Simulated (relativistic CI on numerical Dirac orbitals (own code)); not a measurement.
## Energy levels of Og⁷⁷⁺

Calculated at this level of theory: Dirac-Coulomb-Breit CI, KLI orbitals optimised for each configuration, a model potential for QED, unscaled Slater integrals (own radial code, finite nucleus).

Configurations in the expansion (outside the closed core [Ar] 3d10): 4s2.4p6.4d5, 4s2.4p6.4d4.4f, 4s2.4p5.4d6, 4s.4p6.4d5.4f, 4p6.4d7, 4p5.4d8, 4s2.4p6.4d3.5s2, 4s2.4p6.4d2.4f.5s2, 4s.4p6.4d3.4f.5s2. Double excitations out of closed p, d and f shells are left out; levels of such configurations are missing from the list, as are those of other unlisted configurations, and high levels can miss mixing partners.

The lowest level is 4s2.4p6.4d5 2D_5/2, with 29 % of that term; Hund's rules for 4s2.4p6.4d5 give 6S with J = 5/2, of which the calculation keeps J, while another term leads.

```csv
No.,Configuration,Term,J,E (10³ cm⁻¹),%,Next component (%),jj configuration (%)
1,4s2.4p6.4d5,2D,5/2,0.0,29,21 2F,4d5/2 (100)
2,4s2.4p6.4d5,6S,5/2,1551.3,27,27 4P,4d3/2^3 4d5/2^2 (100)
3,4s2.4p6.4d5,4G,7/2,1620.6,28,26 2F,4d3/2^3 4d5/2^2 (100)
4,4s2.4p6.4d5,2H,11/2,1630.7,48,26 4G,4d3/2^3 4d5/2^2 (100)
5,4s2.4p6.4d5,4D,3/2,1634.7,36,24 4P,4d3/2^3 4d5/2^2 (100)
6,4s2.4p6.4d5,2G,9/2,1668.2,39,23 4F,4d3/2^3 4d5/2^2 (100)
7,4s2.4p6.4d5,2D,5/2,1696.5,44,23 2F,4d3/2^3 4d5/2^2 (100)
8,4s2.4p6.4d5,2G,7/2,1719.9,40,39 2F,4d3/2^3 4d5/2^2 (100)
9,4s2.4p6.4d5,2S,1/2,1733.9,39,28 4P,4d3/2^3 4d5/2^2 (99)
10,4s2.4p6.4d5,2D,3/2,1848.2,69,14 4F,4d3/2^3 4d5/2^2 (99)
11,4s2.4p6.4d4.4f,4G°,5/2,3146.8,29,26 2F°,4d3/2^4 4f5/2 (99)
12,4s2.4p6.4d5,6S,5/2,3162.8,41,26 4G,4d3/2^2 4d5/2^3 (99)
13,4s2.4p6.4d5,4D,7/2,3223.1,52,43 4G,4d3/2^2 4d5/2^3 (100)
14,4s2.4p6.4d5,4G,11/2,3226.4,52,48 2I,4d3/2^2 4d5/2^3 (100)
15,4s2.4p6.4d5,4G,9/2,3238.6,66,33 2G,4d3/2^2 4d5/2^3 (100)
16,4s2.4p6.4d5,2I,13/2,3260.9,100,,4d3/2^2 4d5/2^3 (100)
17,4s2.4p6.4d5,4D,1/2,3271.4,80,20 2S,4d3/2^2 4d5/2^3 (100)
18,4s2.4p6.4d5,4P,3/2,3281.6,54,36 4F,4d3/2^2 4d5/2^3 (100)
19,4s2.4p6.4d5,2F,5/2,3285.9,42,34 4D,4d3/2^2 4d5/2^3 (100)
20,4s2.4p6.4d5,2H,9/2,3321.4,53,47 4F,4d3/2^2 4d5/2^3 (100)
21,4s2.4p6.4d5,2G,7/2,3336.7,61,36 2F,4d3/2^2 4d5/2^3 (100)
22,4s2.4p6.4d5,2D,3/2,3347.8,80,19 4D,4d3/2^2 4d5/2^3 (99)
23,4s2.4p6.4d5,4F,5/2,3348.0,67,27 2D,4d3/2^2 4d5/2^3 (100)
24,4s2.4p6.4d5,4P,1/2,3390.8,53,46 2P,4d3/2^2 4d5/2^3 (99)
25,4s2.4p6.4d5,2G,7/2,3392.9,50,30 2F,4d3/2^2 4d5/2^3 (100)
26,4s2.4p6.4d5,2G,9/2,3448.5,82,9 4F,4d3/2^2 4d5/2^3 (100)
27,4s2.4p6.4d5,2P,3/2,3541.4,74,23 2D,4d3/2^2 4d5/2^3 (100)
28,4s2.4p6.4d5,2D,5/2,3574.1,84,9 2F,4d3/2^2 4d5/2^3 (100)
29,4s2.4p6.4d4.4f,2F°,7/2,3776.8,19,17 4F°,4d3/2^4 4f7/2 (95)
30,4s2.4p5.4d6,4G°,11/2,4370.4,44,23 6F°,4p3/2^3 4d5/2^2 (99)
31,4s2.4p5.4d6,2D°,5/2,4418.8,32,21 4P°,4p3/2^3 4d5/2^2 (98)
32,4s2.4p5.4d6,4F°,9/2,4445.2,38,26 2G°,4p3/2^3 4d5/2^2 (98)
33,4s2.4p5.4d6,4D°,7/2,4449.3,32,24 2F°,4p3/2^3 4d5/2^2 (90)
34,4s2.4p5.4d6,2P°,1/2,4509.4,43,21 4D°,4p3/2^3 4d5/2^2 (98)
35,4s2.4p5.4d6,2D°,5/2,4563.3,17,13 2F°,4p3/2^3 4d5/2^2 (60)
36,4s2.4p5.4d6,4D°,7/2,4574.1,29,26 2F°,4p3/2^3 4d5/2^2 (88)
37,4s2.4p5.4d6,2P°,3/2,4595.8,19,17 2D°,4p3/2^3 4d5/2^2 (69)
38,4s2.4p5.4d6,2P°,3/2,4653.8,37,18 4D°,4p3/2^3 4d5/2^2 (98)
39,4s2.4p6.4d4.4f,6H°,5/2,4708.7,23,21 4G°,4d3/2^3 4d5/2 4f5/2 (96)
40,4s2.4p6.4d4.4f,4G°,7/2,4721.5,27,23 6H°,4d3/2^3 4d5/2 4f5/2 (99)
41,4s2.4p6.4d4.4f,4F°,3/2,4728.9,40,22 6G°,4d3/2^3 4d5/2 4f5/2 (99)
42,4s2.4p6.4d4.4f,2I°,11/2,4733.5,30,24 4K°,4d3/2^3 4d5/2 4f5/2 (99)
43,4s2.4p6.4d4.4f,4I°,9/2,4759.5,26,25 2H°,4d3/2^3 4d5/2 4f5/2 (99)
44,4s2.4p6.4d4.4f,2G°,7/2,4790.4,25,17 4H°,4d3/2^3 4d5/2 4f5/2 (99)
45,4s2.4p6.4d4.4f,2K°,13/2,4793.6,31,20 4L°,4d3/2^3 4d5/2 4f5/2 (99)
46,4s2.4p6.4d4.4f,2F°,5/2,4795.2,29,18 4F°,4d3/2^3 4d5/2 4f5/2 (99)
47,4s2.4p6.4d4.4f,2H°,9/2,4801.0,29,24 2G°,4d3/2^3 4d5/2 4f5/2 (99)
48,4s2.4p6.4d4.4f,2D°,3/2,4832.6,25,19 4D°,4d3/2^3 4d5/2 4f5/2 (99)
49,4s2.4p6.4d4.4f,4P°,1/2,4847.1,29,27 2P°,4d3/2^3 4d5/2 4f5/2 (98)
50,4s2.4p6.4d5,4P,5/2,4851.5,31,24 2F,4d3/2 4d5/2^4 (100)
51,4s2.4p6.4d4.4f,2G°,7/2,4864.4,25,23 4H°,4d3/2^3 4d5/2 4f5/2 (99)
52,4s2.4p6.4d4.4f,2H°,9/2,4900.0,26,19 2G°,4d3/2^3 4d5/2 4f5/2 (98)
53,4s2.4p6.4d5,2F,7/2,4915.6,28,25 4G,4d3/2 4d5/2^4 (100)
54,4s2.4p6.4d4.4f,4G°,5/2,4923.3,28,22 2F°,4d3/2^3 4d5/2 4f5/2 (99)
55,4s2.4p6.4d5,2H,11/2,4925.9,51,26 2I,4d3/2 4d5/2^4 (100)
56,4s2.4p6.4d4.4f,2I°,11/2,4927.8,27,21 2H°,4d3/2^3 4d5/2 4f5/2 (98)
57,4s2.4p6.4d5,4D,3/2,4931.6,34,25 2D,4d3/2 4d5/2^4 (100)
58,4s2.4p6.4d4.4f,4F°,3/2,4940.1,33,25 2D°,4d3/2^3 4d5/2 4f5/2 (98)
59,4s2.4p6.4d4.4f,4D°,1/2,4954.0,47,29 2P°,4d3/2^3 4d5/2 4f5/2 (99)
60,4s2.4p6.4d5,2G,9/2,4966.4,45,21 4F,4d3/2 4d5/2^4 (100)
61,4s2.4p6.4d5,2D,5/2,4996.9,51,23 2F,4d3/2 4d5/2^4 (100)
62,4s2.4p6.4d5,2G,7/2,5017.6,44,38 2F,4d3/2 4d5/2^4 (100)
63,4s2.4p6.4d5,2S,1/2,5047.4,40,33 2P,4d3/2 4d5/2^4 (99)
64,4s2.4p6.4d5,2D,3/2,5157.8,72,14 2P,4d3/2 4d5/2^4 (100)
65,4s2.4p6.4d4.4f,2F°,7/2,5248.0,22,17 2G°,4d3/2^3 4d5/2 4f5/2 (78)
66,4s2.4p6.4d4.4f,4F°,9/2,5253.3,24,23 4G°,4d3/2^3 4d5/2 4f7/2 (99)
67,4s2.4p6.4d4.4f,2D°,5/2,5314.3,19,18 4P°,4d3/2^3 4d5/2 4f7/2 (94)
68,4s2.4p6.4d4.4f,4D°,7/2,5322.9,23,17 2G°,4d3/2^3 4d5/2 4f7/2 (96)
69,4s2.4p6.4d4.4f,2D°,3/2,5329.0,18,17 2P°,4d3/2^3 4d5/2 4f5/2 (69)
70,4s2.4p6.4d4.4f,2K°,15/2,5335.9,32,29 4I°,4d3/2^3 4d5/2 4f7/2 (99)
```

Energies count from the lowest computed level; ° marks odd parity. Filled j subshells are mostly left out of the jj labels.

The mean weight of the leading LS term, summed over parents, in these 70 levels is 41 %, and that of the leading jj configuration (from the same eigenvectors) 97 %, so jj coupling describes them better and the LS labels are nominal.

At this charge energies of transitions that change n are usually good to better than 1 %, and those within a shell (Δn = 0) to a few per cent.

LS names give the leading component of a level, which can be under half, so a name can repeat, a term be missing and a line seem to break the LS rules.

Timing: the calculation behind this took 1.9 s of wall time on one thread of Arm Neoverse N1. The host was shared, so the time is rough.
